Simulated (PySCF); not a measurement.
Fill in the blanks.

W(NEt)Me4, C6H17NW (singlet state).
SMILES: `CC[N]=[W]([CH3])([CH3])([CH3])[CH3]`

```csv
property,level,value
"rotational constants A, B, C",PBE0-D3(BJ)/def2-SVP,?
dipole moment,CAM-B3LYP/def2-SVPD,1.89 D
HOMO energy,CAM-B3LYP/def2-SVPD,-7.96 eV
LUMO energy,CAM-B3LYP/def2-SVPD,?
lowest singlet excitation,TDDFT CAM-B3LYP/def2-SVPD,?
strongest line among the 10 lowest singlet transitions,TDDFT CAM-B3LYP/def2-SVPD,"S5 at 4.89 eV (253 nm, f = 0.021)"
lowest triplet excitation (Tamm–Dancoff),TDA CAM-B3LYP/def2-SVPD,?
static isotropic polarisability,CAM-B3LYP/def2-SVPD,?
13C chemical shifts (computed TMS as zero) by class,GIAO KT2/pcSseg-1 (def2-TZVP on W),?
1H chemical shifts (computed TMS as zero) by class,GIAO KT2/pcSseg-1 (def2-TZVP on W),"4.45 (2 H), 1.53 (3 H), 1.24 (12 H) ppm"
```

Gas-phase values; electronic properties from PySCF, density fitting. Isolated species at its PBE0-D3(BJ)/def2-SVP geometry, gas phase. Atoms past krypton carry effective core potentials; spin–orbit coupling is left out. Atoms bound to W lack the heavy atom's spin–orbit term in their shielding, so their NMR values are less reliable. NMR classes are plain means over equivalent atoms (diastereotopic ones count apart unless rotation or inversion swaps them), as if these changed places fast; in this geometry the members of some classes differ.

(1) Give the LUMO energy.

(2) Give the 13C chemical shifts (computed TMS as zero) by class.

(3) Give the lowest triplet excitation (Tamm–Dancoff).

(4) What are the rotational constants A, B, C?

(5) What is the lowest singlet excitation?

(6) What is the static isotropic polarisability?

## Answers

(1) -1.07 eV.

(2) 59.0 (1 C), 44.7 (4 C), 21.1 (1 C) ppm.

(3) 2.75 eV.

(4) 1.699, 0.877, 0.868 GHz.

(5) 3.04 eV (408 nm, f = 0.007).

(6) 136.5 au.

The principal polarisabilities are 129.3, 132.7 and 147.4 au; their mean is the isotropic value. In atomic units the dipole is 0.74 e·bohr (1 au = 2.5417 D). The rotational constants are those of a nearly prolate symmetric top. In wavenumbers S1 is 24500 cm⁻¹ (1 eV = 8065.54 cm⁻¹). 1 of the 10 computed singlets lies in the visible range (750 to 380 nm, 1.65 to 3.26 eV), with an oscillator strength of 0.007. The polarisability is 20.22 Å³ as a volume (1 au = 0.148185 Å³).

Wall-clock times with 25 atoms in the input: KT2/pcSseg-1 W:def2-TZVP NMR shielding, 94 s; TDDFT CAM-B3LYP/def2-SVPD, 3.5 min; PBE0-D3(BJ)/def2-SVP geometry optimisation, 8.6 min. They ran on one thread of Arm Neoverse V1. This isn't a like-for-like benchmark. The hosts were shared with other jobs.
